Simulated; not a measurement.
Problem. The mean radii <r> (bohr) of the occupied orbitals of an atom or ion are listed with their occupations. All-electron calculation, non-relativistic Kohn-Sham, PBE, spin-polarised, spherical densities, point nucleus. Program: a radial shooting solver on a logarithmic mesh with Libxc functionals.

| orbital | occ. | <r> |
|---|---|---|
| 1s up | 1 | 0.01680 |
| 1s down | 1 | 0.01680 |
| 2s up | 1 | 0.06994 |
| 2s down | 1 | 0.06988 |
| 2p up | 3 | 0.05898 |
| 2p down | 3 | 0.05893 |
| 3s up | 1 | 0.1666 |
| 3s down | 1 | 0.1669 |
| 3p up | 3 | 0.1571 |
| 3p down | 3 | 0.1574 |
| 3d up | 4 | 0.1350 |

Name the element and its charge. Open shells, if any, are filled with parallel spins first.

Solution. Z = 90, thorium, charge +68: Th68+ in [Ar] 3d4. The 1s radius gives Z: for a bare nucleus <r> = 1.5/Z, 0.01667 bohr for Z = 90, and screening makes it slightly larger (0.01680 here). The occupations add up to 22, and the charge is Z minus that.

The run behind this took 0.08 s (wall time) on one thread (processor not recorded).
